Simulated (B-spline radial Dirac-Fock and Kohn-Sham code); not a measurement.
## Md: input and output of one calculation

ΔSCF core binding energies without Breit or QED terms, calculated with a radial atomic solver. Keys: rel is the Hamiltonian (dirac, or spin-free x2c and nr, where L3 and M5 stand for the whole 2p and 3d shells), method is hf or an exchange,correlation pair (spin-unpolarised, also for the hole states), nuc the nuclear model, radius_factor scales its radius, rmax is the box in bohr, h the logarithmic mesh step, order the B-spline order, points the quadrature points per cell, c_factor scales the speed of light, and damp, ndamp, maxit and tol steer the iteration. The run stops when the commutator error falls below 10·tol·max(1, Z/10), or the numerical noise floor, and the energy has settled to about 1e-8 Ha; the virial ratio is −V/T.

Input (task.json):

```json
{"items": [{"Z": 101, "q": 0, "cfg": [[1, 0, 2], [2, 0, 2], [2, 1, 6], [3, 0, 2], [3, 1, 6], [3, 2, 10], [4, 0, 2], [4, 1, 6], [4, 2, 10], [4, 3, 14], [5, 0, 2], [5, 1, 6], [5, 2, 10], [5, 3, 13], [6, 0, 2], [6, 1, 6], [7, 0, 2]], "A": 258, "rrms": 5.8921, "do": "settings", "holes": ["K", "L3", "M5"],
  "settings": [{"rel": "dirac", "method": "hf", "nuc": "fermi", "radius_factor": 1.0, "rmax": 45.0, "h": 0.4, "order": 8, "points": 10, "c_factor": 1.0, "maxit": 60, "damp": 0.5, "ndamp": 3, "tol": 1e-08}]}]}
```

Command: `python xray2_run.py task.json out`

Ground-state iterations:

```
iter   energy (Ha)        error
   1   -35789.09615122  7.04e+00
   2   -35765.45494864  8.51e-01
   3   -35787.91576373  6.64e-01
   4   -35792.68352808  1.16e-01
   5   -35792.86772488  4.87e-02
   6   -35792.88775142  2.43e-02
   7   -35792.89270513  4.87e-03
   8   -35792.89346037  2.52e-03
   9   -35792.89356362  2.68e-04
  10   -35792.89356799  4.13e-05
  11   -35792.89356810  1.06e-05
  12   -35792.89356810  9.78e-07
```

The ground state converged in 12 iterations, with total energy -35792.89357 Ha, virial ratio 1.77200 and highest orbital energy -5.62 eV. ΔSCF binding energies: K (1s) 146553.6 eV, L3 (2p3/2) 21439.4 eV, M5 (3d5/2) 4631.1 eV.
